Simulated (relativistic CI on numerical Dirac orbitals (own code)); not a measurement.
**Line list: Electric-dipole lines, Ds6+**

These numbers are calculated, not measured: Dirac-Coulomb-Breit CI, KLI orbitals optimised for each configuration, model QED (radiative potential, 1s self-energy scaled to tabulated hydrogen-like ionisation energies), unscaled Slater integrals (own radial code, finite nucleus).

Configuration list (outside the closed core [Xe] 4f14 5d10 5f14): 6s2 6p6 6d4, 6s2 6p6 6d3 7s, 6s2 6p6 6d3 6f, 6s2 6p6 6d3 7p, 6s2 6p6 6d2 7s 7p, 6s2 6p5 6d5, 6s2 6p6 6d3 6g, 6s2 6p6 6d3 7d, 6s2 6p6 6d3 8s, 6s2 6p6 6d3 8p, 6s2 6p6 6d2 6f 7s, 6s2 6p6 6d3 7f, 6s2 6p6 6d3 5g, 6s2 6p6 6d3 8d, 6s2 6p6 6d3 9s, 6s2 6p6 6d3 9p, 6s2 6p5 6d4 7s, 6s2 6p5 6d4 6g, 6s2 6p6 6d2 5g 6f, 6s 6p6 6d5, 6s2 6p6 6d2 7s2, 6s2 6p6 6d 6f 7s2, 6s2 6p6 6d 7s2 7p, 6s2 6p6 6d 6g 7s2, 6s2 6p6 6d 7s2 7d, 6s2 6p6 6d2 6f2, 6s2 6p6 6d 6f2 7s, 6s2 6p6 6d 6f3, 6s2 6p6 6d 6f2 7p, 6s2 6p6 6d 6f2 6g, 6s2 6p6 6d 6f2 7d, 6s2 6p6 6d2 7p2, 6s2 6p6 6d 7s 7p2, 6s2 6p6 6d 6f 7p2, 6s2 6p6 6d 7p3, 6s2 6p6 6d 6g 7p2, 6s2 6p6 6d 7p2 7d. Double excitations out of closed p, d and f shells are left out; levels of such configurations are missing from the list, as are those of other unlisted configurations, and high levels can miss mixing partners. These lack a partner that the ground configuration has and come out too high: 6s2 6p6 6d3 8s, 6s2 6p6 6d3 8p, 6s2 6p6 6d3 7f, 6s2 6p6 6d3 5g, 6s2 6p6 6d3 8d.

```csv
λ vac (nm),Lower,Upper,A (s⁻¹),log gf,S velocity/length
30.132,6s2 6p6 6d4 3F_4 [4],6s2 6p6 6d3 6f 3H°_5 [360],1.11e+10,0.22,0.83
30.361,6s2 6p6 6d4 5D_3 [5],6s2 6p6 6d3 6f 5F°_4 [347],2.09e+10,0.41,0.87
30.541,6s2 6p6 6d4 3F_4 [4],6s2 6p6 6d3 6f 3G°_5 [333],2.90e+10,0.65,0.82
31.074,6s2 6p6 6d4 5D_1 [2],6s2 6p6 6d3 6f 5P°_1 [269],2.55e+10,0.04,0.92
31.131,6s2 6p6 6d4 3P_0 [1],6s2 6p6 6d3 6f 3D°_1 [230],3.06e+10,0.12,0.92
31.408,6s2 6p6 6d4 3F_4 [4],6s2 6p6 6d3 6f 3F°_4 [307],1.97e+10,0.42,0.94
31.542,6s2 6p6 6d4 3F_4 [4],6s2 6p6 6d3 6f 3G°_5 [303],1.05e+10,0.23,0.82
31.590,6s2 6p6 6d4 5D_2 [3],6s2 6p6 6d3 6f 3F°_3 [289],1.09e+10,0.06,0.87
33.850,6s2 6p6 6d4 3H_6 [13],6s2 6p6 6d3 6f 3L°_7 [321],8.49e+09,0.34,0.71
34.978,6s2 6p6 6d4 3F_4 [4],6s2 6p6 6d3 6f 5I°_5 [223],6.09e+09,0.09,0.72
48.500,6s2 6p6 6d4 1I_6 [25],6s2 6p6 6d3 7p 1H°_5 [187],8.61e+09,0.52,0.71
49.298,6s2 6p6 6d4 3H_4 [8],6s2 6p6 6d3 7p 3G°_3 [128],6.15e+09,0.20,0.71
49.573,6s2 6p6 6d4 3H_5 [11],6s2 6p6 6d3 7p 3G°_4 [140],8.39e+09,0.44,0.69
49.945,6s2 6p6 6d4 3H_6 [13],6s2 6p6 6d3 7p 3G°_5 [145],1.15e+10,0.68,0.68
50.821,6s2 6p6 6d4 3F_4 [4],6s2 6p6 6d3 7p 3D°_3 [112],4.44e+09,0.08,0.67
60.449,6s2 6p6 6d4 3H_4 [8],6s2 6p6 6d3 7p 3H°_4 [99],3.45e+09,0.23,0.50
61.709,6s2 6p6 6d4 3F_4 [4],6s2 6p6 6d3 7p 3F°_4 [87],4.23e+09,0.34,0.50
65.206,6s2 6p6 6d3 7s 3H_5 [47],6s2 6p6 6d3 7p 5G°_6 [165],6.77e+09,0.75,0.73
65.337,6s2 6p6 6d3 7s 3H_6 [53],6s2 6p6 6d3 7p 3I°_7 [183],6.81e+09,0.82,0.76
65.958,6s2 6p6 6d3 7s 5F_5 [38],6s2 6p6 6d3 7p 3H°_6 [139],6.06e+09,0.71,0.74
```

Terms are leading LS components. Brackets give the number of a level in order of energy, since labels repeat. The list gives strong lines, with weight on those to low levels, among the lowest 400 of 11253 levels, so that lines to higher ones, which can be the strongest, are missing. Levels whose partners in the same complex of configurations lie outside the list can be far off, and so can their lines. Rates are taken at the computed energies, electric ones in the length gauge. A velocity-to-length ratio far from 1 marks an uncertain rate.

At this charge configurations can still be misplaced by up to about 7 % of their energy. Terms inside the open d or f shell come out 10 to 20 % too wide with unscaled integrals. Levels and lines within the n = 5 or 6 shells can be off by up to 10 % or somewhat more, and those that change n by about 2 %, since core polarisation is missing.

LS names give the leading component of a level, which can be under half, so a name can repeat, a term be missing and a line seem to break the LS rules.

Run time: the run behind this took 20 s of wall time on one thread of Arm Neoverse V1. The host was shared, so the time is rough.
